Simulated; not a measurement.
Species: U II. Configuration: [Rn] 5f2 7s2 7p1 (not the ground configuration). Calculated with a radial shooting solver on a logarithmic mesh with Libxc functionals: scalar-relativistic Kohn-Sham, BLYP, spin-polarised, spherical densities, point nucleus; open shells are filled with parallel spins first (spin-orbit coupling, left out, can overturn this in heavy ions).

Local quantities along the radius. ELF = 1/(1 + alpha^2) is the electron localisation function; alpha = (tau - tau_W)/tau_unif compares the Pauli kinetic energy density with that of the uniform gas (summed over spins); 4 pi r^2 rho is in e/bohr. tau is taken from the large components.

| r (bohr) | ELF | alpha | 4 pi r^2 rho |
|---|---|---|---|
| 0.0006411 | 1.000 | 0.01750 | 12.37 |
| 0.00089 | 1.000 | 0.01971 | 19.18 |
| 0.001226 | 0.999 | 0.02289 | 28.92 |
| 0.001688 | 0.999 | 0.02778 | 42.56 |
| 0.002343 | 0.999 | 0.03600 | 61.11 |
| 0.003227 | 0.998 | 0.05010 | 83.08 |
| 0.004479 | 0.994 | 0.07797 | 106.8 |
| 0.006169 | 0.982 | 0.1364 | 125.4 |
| 0.008563 | 0.927 | 0.2810 | 133.0 |
| 0.01179 | 0.715 | 0.6319 | 126.6 |
| 0.01624 | 0.395 | 1.238 | 117.0 |
| 0.02254 | 0.373 | 1.296 | 126.2 |
| 0.03105 | 0.632 | 0.7628 | 159.9 |
| 0.0431 | 0.740 | 0.5923 | 180.8 |
| 0.05935 | 0.506 | 0.9886 | 157.1 |
| 0.08174 | 0.373 | 1.297 | 145.4 |
| 0.1135 | 0.673 | 0.6973 | 173.3 |
| 0.1563 | 0.567 | 0.8735 | 141.4 |
| 0.2169 | 0.333 | 1.416 | 106.5 |
| 0.2987 | 0.699 | 0.6558 | 124.9 |
| 0.4114 | 0.540 | 0.9224 | 79.10 |
| 0.5711 | 0.366 | 1.316 | 42.13 |
| 0.7864 | 0.642 | 0.7467 | 33.22 |
| 1.092 | 0.397 | 1.232 | 17.24 |
| 1.503 | 0.536 | 0.9306 | 9.905 |
| 2.087 | 0.427 | 1.159 | 4.382 |
| 2.874 | 0.187 | 2.083 | 1.712 |
| 3.958 | 0.624 | 0.7766 | 0.9592 |
| 5.494 | 0.550 | 0.9041 | 0.3120 |
| 7.566 | 0.104 | 2.937 | 0.04065 |
| 10.5 | 0.002 | 20.05 | 0.001529 |

On this mesh the ELF has minima near r = 0.019, 0.070, 0.22, 0.49, 1.1, 2.9 bohr, which separate the shells, and maxima near 0.043 (0.74), 0.13 (0.70), 0.30 (0.70), 0.79 (0.64), 1.8 (0.58), 4.7 (0.68).

Time and hardware: the run behind this took 0.41 s of wall time on one thread (processor not recorded).
